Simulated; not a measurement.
Lr I, 103 electrons, occupied as [Rn] 5f14 6d1 7s1 7p1 (not the ground configuration).

Calculated with a radial shooting solver on a logarithmic mesh with Libxc functionals: Dirac Kohn-Sham, PBE, spin-unpolarised, spherical densities, point nucleus; open shells fill j = l - 1/2 first.

Energy parts (eV):
| part | energy |
|---|---|
| total | -1028192.55 |
| kinetic | 1367482.18 |
| electron-nucleus | -2755867.75 |
| Hartree | 376395.42 |
| exchange-correlation | -16202.41 |

Orbitals (lengths in bohr, moments of r in powers of bohr; r(90%) holds 90 % of the orbital's charge):
1s1/2: occ. 2; eigenvalue (eV) -153848.7; <r> 0.01138; r(90%) 0.0214
2s1/2: occ. 2; eigenvalue (eV) -30053.48; <r> 0.04689; r(90%) 0.0750
2p1/2: occ. 2; eigenvalue (eV) -29054.07; <r> 0.03730; r(90%) 0.0643
2p3/2: occ. 4; eigenvalue (eV) -22207.75; <r> 0.04918; r(90%) 0.0801
3s1/2: occ. 2; eigenvalue (eV) -7846.157; <r> 0.1231; r(90%) 0.183
3p1/2: occ. 2; eigenvalue (eV) -7397.449; <r> 0.1149; r(90%) 0.175
3p3/2: occ. 4; eigenvalue (eV) -5773.505; <r> 0.1361; r(90%) 0.204
3d3/2: occ. 4; eigenvalue (eV) -5107.090; <r> 0.1165; r(90%) 0.181
3d5/2: occ. 6; eigenvalue (eV) -4803.667; <r> 0.1225; r(90%) 0.189
4s1/2: occ. 2; eigenvalue (eV) -2124.786; <r> 0.2651; r(90%) 0.380
4p1/2: occ. 2; eigenvalue (eV) -1917.226; <r> 0.2619; r(90%) 0.380
4p3/2: occ. 4; eigenvalue (eV) -1470.540; <r> 0.3018; r(90%) 0.435
4d3/2: occ. 4; eigenvalue (eV) -1155.035; <r> 0.2947; r(90%) 0.435
4d5/2: occ. 6; eigenvalue (eV) -1077.455; <r> 0.3059; r(90%) 0.451
4f5/2: occ. 6; eigenvalue (eV) -661.7536; <r> 0.2873; r(90%) 0.440
4f7/2: occ. 8; eigenvalue (eV) -639.8276; <r> 0.2926; r(90%) 0.447
5s1/2: occ. 2; eigenvalue (eV) -497.4443; <r> 0.5351; r(90%) 0.754
5p1/2: occ. 2; eigenvalue (eV) -410.7322; <r> 0.5499; r(90%) 0.781
5p3/2: occ. 4; eigenvalue (eV) -292.1208; <r> 0.6330; r(90%) 0.899
5d3/2: occ. 4; eigenvalue (eV) -168.3187; <r> 0.6868; r(90%) 0.996
5d5/2: occ. 6; eigenvalue (eV) -151.0146; <r> 0.7147; r(90%) 1.04
6s1/2: occ. 2; eigenvalue (eV) -71.3534; <r> 1.174; r(90%) 1.67
6p1/2: occ. 2; eigenvalue (eV) -45.1106; <r> 1.303; r(90%) 1.88
6p3/2: occ. 4; eigenvalue (eV) -26.7215; <r> 1.593; r(90%) 2.32
5f5/2: occ. 6; eigenvalue (eV) -13.7665; <r> 0.9781; r(90%) 1.55
5f7/2: occ. 8; eigenvalue (eV) -11.1193; <r> 1.014; r(90%) 1.62
7s1/2: occ. 1; eigenvalue (eV) -5.7855; <r> 3.431; r(90%) 5.07
6d3/2: occ. 1; eigenvalue (eV) -2.4043; <r> 2.935; r(90%) 4.85
7p1/2: occ. 1; eigenvalue (eV) -2.2396; <r> 4.651; r(90%) 7.07
6d5/2: occ. 0; eigenvalue (eV) -1.7300; <r> 3.318; r(90%) 5.54
7p3/2: occ. 0; eigenvalue (eV) -1.3249; <r> 5.857; r(90%) 8.91

The highest occupied level is 7p1/2 at -2.240 eV. The density falls to 0.001 e/bohr^3 at r = 5.19 bohr. Summed over all electrons, <r^2> = 96.88 bohr^2, which gives a Langevin (diamagnetic) susceptibility term of -76.7 x 10^-6 cm^3/mol.

Run time: the calculation behind this needed 0.34 s on one thread (processor not recorded).
